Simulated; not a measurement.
Effect of the nuclear size on neutral livermorium, [Rn] 5f14 6d10 7s2 7p4. All-electron calculation, Dirac Kohn-Sham, relativistic LDA (MacDonald-Vosko exchange, VWN5 correlation), spin-unpolarised, spherical densities, finite nucleus; open shells are shared between the two j in proportion to 2j + 1; Fermi nuclear charge, rms radius 6.12 fm. Program: a radial shooting solver on a logarithmic mesh with Libxc functionals. The rms radius is varied about that value; shifts are against it.

| rms radius (fm) | total energy shift (eV) | density at nucleus (e/bohr^3) | 1s1/2 shift (meV) | 2s1/2 shift (meV) | 6s1/2 shift (meV) | 6p1/2 shift (meV) | 7s1/2 shift (meV) | 7p1/2 shift (meV) | 7p3/2 shift (meV) |
|---|---|---|---|---|---|---|---|---|---|
| 5.1981 | -1140 | 5.822e+07 | -393000 | -87900 | -490 | -81.2 | -75.2 | -6.92 | 3.31 |
| 5.7675 | -437 | 5.237e+07 | -151000 | -33700 | -188 | -31.3 | -28.8 | -2.67 | 1.27 |
| 6.1226 | 0 | 4.927e+07 | 0.000 | 0.000 | 0.000 | 0.000 | 0.000 | 0.000 | 0.000 |
| 6.4165 | 361 | 4.697e+07 | 125000 | 27900 | 155 | 25.9 | 23.8 | 2.21 | -1.06 |
| 7.243 | 1380 | 4.15e+07 | 475000 | 106000 | 590 | 99.2 | 90.4 | 8.47 | -4.04 |

Slopes of the eigenvalues against <r^2> in GHz/fm^2, as finite differences over the two radii next to the reference (eigenvalue slopes, not the field-shift constants of lines): 1s1/2 8420000, 2s1/2 1880000, 6s1/2 10500, 6p1/2 1750, 7s1/2 1610, 7p1/2 149, 7p3/2 -71.3.

Cost: 5 timed runs behind this took 0.22 s of wall time each, on one thread (processor not recorded).
